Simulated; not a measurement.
Fm I, 100 electrons, occupied as [Rn] 5f12 7s2.

Calculated with a radial shooting solver on a logarithmic mesh with Libxc functionals: scalar-relativistic Kohn-Sham, PBEsol, spin-polarised, spherical densities, point nucleus; open shells are filled with parallel spins first (spin-orbit coupling, left out, can overturn this in heavy ions).

Energy parts (hartree):
part                       energy
total                 -34725.6031
kinetic                42674.3491
electron-nucleus      -89623.7578
Hartree                12766.7917
exchange-correlation    -542.9861

Orbitals (lengths in bohr, moments of r in powers of bohr):
orbital  occ.  eigenvalue (hartree)   <1/r>       <r^4>
1s down     1             -5253.277   145.0   1.228e-07
1s up       1             -5253.277   145.0   1.228e-07
2s up       1             -1015.031   34.16  0.00001611
2s down     1             -1015.031   34.16  0.00001611
2p up       3             -813.6540   26.91  0.00001625
2p down     3             -813.6535   26.91  0.00001625
3s up       1             -262.8454   12.45   0.0005676
3s down     1             -262.8352   12.45   0.0005675
3p up       3             -208.0820   10.45   0.0007314
3p down     3             -208.0711   10.45   0.0007313
3d up       5             -167.0561   9.592   0.0005721
3d down     5             -167.0473   9.592   0.0005721
4s up       1             -70.04705   5.454     0.01101
4s down     1             -70.04013   5.453     0.01101
4p up       3             -52.25077   4.665     0.01612
4p down     3             -52.24480   4.665     0.01612
4d up       5             -36.62545   4.207     0.01979
4d down     5             -36.61877   4.207     0.01978
4f up       7             -20.81926   3.869     0.02010
4f down     7             -20.80913   3.869     0.02008
5s up       1             -16.08364   2.524      0.1789
5s down     1             -16.05305   2.526      0.1785
5p up       3             -10.38157   2.136      0.3069
5p down     3             -10.34314   2.138      0.3062
5d up       5              -5.03437   1.793      0.5928
5d down     5              -4.99048   1.795      0.5924
6s up       1              -2.22865   1.065       4.412
6s down     1              -2.19096   1.061       4.475
6p up       3              -0.92966  0.8057       13.22
6p down     3              -0.90389  0.8000       13.64
5f up       7              -0.20291   1.211       6.260
5f down     5              -0.16201   1.202       7.220
7s up       1              -0.15124  0.3273       444.0
7s down     1              -0.14832  0.3239       461.7
6d up       0              -0.02087  0.3427        1295
6d down     0              -0.01660  0.3258        1714

The highest occupied level is 7s down at -4.036 eV. For comparison, the ionisation energy in NIST's Atomic Spectra Database is 6.5 eV (semi-empirical). In exact Kohn-Sham theory the highest level is minus the ionisation energy, but local and semilocal functionals leave it too shallow, through self-interaction and a potential that decays too fast; potentials with the right tail come closer. Summed over all electrons, <r^2> = 87.32 bohr^2, which gives a Langevin (diamagnetic) susceptibility term of -69.2 x 10^-6 cm^3/mol.

Timing: the run behind this took 0.53 s of wall time on one thread (processor not recorded).
